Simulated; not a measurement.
Ac III, 87 electrons, occupied as [Rn] 7s1.

Calculated with a radial shooting solver on a logarithmic mesh with Libxc functionals: Dirac Kohn-Sham, PBE, spin-unpolarised, spherical densities, point nucleus.

Energy parts (eV):
part                       energy
total                  -701658.02
kinetic                 846352.99
electron-nucleus      -1798136.59
Hartree                 262375.13
exchange-correlation    -12249.56

Orbitals (lengths in bohr, moments of r in powers of bohr; r(max) is where P^2 peaks; r(90%) holds 90 % of the orbital's charge):
orbital  occ.  eigenvalue (eV)    r(max)  r(90%)
1s1/2       2        -106905.3  0.008600  0.0264
2s1/2       2        -19725.10   0.05100  0.0938
2p1/2       2        -18995.50   0.03671  0.0815
2p3/2       4        -15744.07   0.04527  0.0945
3s1/2       2        -4928.140    0.1438   0.228
3p1/2       2        -4597.930    0.1334   0.220
3p3/2       4        -3855.452    0.1504   0.244
3d3/2       4        -3328.126    0.1160   0.219
3d5/2       6        -3175.043    0.1206   0.226
4s1/2       2        -1234.846    0.3208   0.484
4p1/2       2        -1087.830    0.3172   0.488
4p3/2       4        -897.6426    0.3507   0.538
4d3/2       4        -662.1879    0.3393   0.550
4d5/2       6        -626.9513    0.3491   0.566
4f5/2       6        -318.4425    0.3000   0.587
4f7/2       8        -309.5679    0.3043   0.595
5s1/2       2        -275.6895    0.6750    1.01
5p1/2       2        -220.4424    0.6978    1.07
5p3/2       4        -177.7918    0.7699    1.18
5d3/2       4         -97.4628    0.8439    1.38
5d5/2       6         -91.2893    0.8684    1.42
6s1/2       2         -54.2979     1.464    2.27
6p1/2       2         -38.8798     1.609    2.57
6p3/2       4         -31.9683     1.798    2.88
6d3/2       0         -14.6127     2.409    4.23
6d5/2       0         -14.0356     2.495    4.37
7s1/2       1         -14.6402     3.407    5.25
7p1/2       0         -11.0720     3.981    6.16
7p3/2       0          -9.9263     4.403    6.71

The highest occupied level is 7s1/2 at -14.640 eV. Summed over all electrons, <r^2> = 67.90 bohr^2, which gives a Langevin (diamagnetic) susceptibility term of -53.8 x 10^-6 cm^3/mol. The density falls to 0.001 e/bohr^3 at r = 4.54 bohr.

The calculation behind this took 0.29 s (wall time) on one thread of Arm Neoverse N1. The host was shared with other jobs, which can slow a run.
